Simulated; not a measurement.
Reactions of `[CH3][Ge]([NH2])([F])[F]`.

Computed with an electronic-structure code on PBE0-D4/def2-TZVP structures; ΔE is electronic, products minus reactants. CCSD(T)/CBS is the MP2 limit (def2-TZVPP, def2-QZVPP) plus CCSD(T) − MP2 in def2-TZVPP, frozen cores. This one scheme is used for every species. Functionals use def2-TZVPP. Elements past krypton have def2 core potentials. For Ge, Mg, Sn outer-core shells are correlated without core-valence functions, which leaves a few kJ/mol of doubt a bond. Scalar relativity is left out up to krypton. Each species was taken in one conformer, which may not be the lowest.

| reaction | CCSD/CBS(def2) (kJ/mol) | MP2/CBS(def2) (kJ/mol) | ωB97X-V (kJ/mol) | CCSD(T)/CBS(def2) (kJ/mol) |
| --- | --- | --- | --- | --- |
| `[CH3][Ge]([NH2])([F])[F]` + `CN[SiH3]` → `[CH3][Ge]([CH3])([F])[F]` + `NN[SiH3]` | 123 | 128 | 115 | 122 |
| `[CH3][Ge]([NH2])([F])[F]` + `Nc1cccc(O)c1` → `[NH2][Ge]([NH2])([F])[F]` + `Cc1cccc(O)c1` | -35 | -38 | -29 | -35 |
| `[CH3][Ge]([NH2])([F])[F]` + `BN[SiH2]OC` → `C[O][Ge]([CH3])([NH2])[F]` + `BN[SiH2]F` | -15 | -17 | -11 | -16 |
| `[CH3][Ge]([NH2])([F])[F]` + `[CH3][Sn]([F])([F])[Cl]` → `[CH3][Ge]([NH2])([F])[Cl]` + `[CH3][Sn]([F])([F])[F]` | 31 | 29 | 29 | 30 |
| `[CH3][Ge]([NH2])([F])[F]` + HCl → `[NH2][Ge]([F])([F])[Cl]` + CH₄ | -64 | -67 | -70 | -64 |
| `[CH3][Ge]([NH2])([F])[F]` + `N#COCF` → `[NH2][Ge]([F])([F])[F]` + `CCOC#N` | -97 | -103 | -94 | -97 |
| `[CH3][Ge]([NH2])([F])[F]` + `C[O][Al]([OH])[SiH3]` → `[CH3][Ge]([OH])([F])[F]` + `C[O][Al]([NH2])[SiH3]` | 23 | 24 | 21 | 23 |
| `[CH3][Ge]([NH2])([F])[F]` + `[MgH][SH]` → `[CH3][GeH]([F])[F]` + `[NH2][Mg][SH]` | -33 | -38 | -24 | -33 |
| `[CH3][Ge]([NH2])([F])[F]` + `[NH2][Al]([SH])[SH]` → `[CH3][Ge]([NH2])([F])[SH]` + `[NH2][Al]([F])[SH]` | -44 | -47 | -38 | -44 |
| `[CH3][Ge]([NH2])([F])[F]` + `CSC` → `C[S][Ge]([CH3])([F])[F]` + CH₃NH₂ | 17 | 18 | 14 | 16 |

Largest T1 diagnostic: 0.014, for `[CH3][Sn]([F])([F])[F]`.

Wall-clock times of runs on species here (2 to 16 atoms): PBE0-D4/def2-TZVPP single point (31 runs), 0.2 to 7.5 s each on 2 to 4 threads, plus one NVIDIA H100 GPU for 4 of the runs; PBE0-D4/def2-TZVP vibrational analysis (25 runs), 1.5 s to 5 min each on 2 to 4 threads, plus one NVIDIA H100 GPU for 3 of the runs. They ran on various AMD EPYC, Arm Neoverse and Intel Xeon processors (where recorded). Some hosts and some GPUs were shared, so the times are rough. The program was a development build.
